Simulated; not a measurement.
Results of a calculation; reference values are marked as such.
Q: Cm II, configuration [Rn] 5f7 7s2. Level of theory: Dirac Kohn-Sham, BLYP, spin-unpolarised, spherical densities, point nucleus; open shells fill j = l - 1/2 first (a radial shooting solver on a logarithmic mesh with Libxc functionals).

Spin-orbit splittings of the eigenvalues, e(l+1/2) - e(l-1/2), with zeta = 2 splitting/(2l+1) and mean radii in bohr:

shell  occ.  splitting (eV)  zeta (eV)  <r> j=l-1/2  <r> j=l+1/2
2p        6            4746       3164      0.04253      0.05333
3p        6            1106      737.2       0.1292       0.1486
3d       10               ?          ?       0.1278       0.1334
4p        6           294.5      196.3       0.2961       0.3337
4d       10           53.28      21.31       0.3287       0.3397
4f       14           14.38      4.110       0.3250       0.3304
5p        6           73.40      48.93       0.6351       0.7150
5d       10           10.93      4.374       0.7901       0.8179
5f        7           1.390     0.3971        1.212        1.250
6p        6           11.94      7.959        1.500        1.749
6d        0          0.7328     0.2931        2.678        2.831
7p        0           1.194     0.7960        4.270        4.906

Estimate the 3d splitting.

A: 218.5 eV (zeta = 87.40 eV).

Timing: the run behind this took 0.32 s (wall time) on one thread (processor not recorded).
